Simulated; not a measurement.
All-electron atom: Np45+ in [Kr] 4d10 4f2 (the NIST ground configuration).

All-electron calculation, Dirac Kohn-Sham, relativistic LDA (MacDonald-Vosko exchange, VWN5 correlation), spin-unpolarised, spherical densities, finite nucleus; open shells fill j = l - 1/2 first; Fermi nuclear charge, rms radius 5.7436 fm. Program: a radial shooting solver on a logarithmic mesh with Libxc functionals.

Energy parts (hartree):
part                       energy
total                 -27489.9673
kinetic                33916.8514
electron-nucleus      -67456.9036
Hartree                 6369.9196
exchange-correlation    -319.8347

Orbitals (lengths in bohr, moments of r in powers of bohr; r(max) is where P^2 peaks; r(90%) holds 90 % of the orbital's charge):
orbital	occ.	eigenvalue (hartree)	<r>	r(max)	r(90%)
1s1/2	2	-4402.675	0.01351	0.008023	0.0250
2s1/2	2	-886.2233	0.05589	0.04802	0.0885
2p1/2	2	-858.6293	0.04517	0.03416	0.0765
2p3/2	4	-712.5645	0.05547	0.04318	0.0902
3s1/2	2	-278.6804	0.1447	0.1352	0.213
3p1/2	2	-266.0679	0.1357	0.1250	0.205
3p3/2	4	-231.8224	0.1537	0.1426	0.230
3d3/2	4	-211.8001	0.1323	0.1095	0.205
3d5/2	6	-204.8328	0.1376	0.1142	0.212
4s1/2	2	-118.7423	0.2993	0.2922	0.426
4p1/2	2	-113.0480	0.2951	0.2868	0.425
4p3/2	4	-102.5703	0.3242	0.3169	0.464
4d3/2	4	-93.60687	0.3129	0.3005	0.458
4d5/2	6	-91.52136	0.3209	0.3087	0.468
4f5/2	2	-80.54380	0.2928	0.2509	0.437
4f7/2	0	-79.91414	0.2963	0.2541	0.442

The highest occupied level is 4f5/2 at -2191.7 eV. The electron density at the nucleus is 6.625e+06 e/bohr^3. The density falls to 0.001 e/bohr^3 at r = 0.92 bohr. Summed over all electrons, <r^2> = 2.672 bohr^2, which gives a Langevin (diamagnetic) susceptibility term of -2.12 x 10^-6 cm^3/mol.

Timing: the calculation behind this took 0.1 s (wall time) on one thread (processor not recorded).
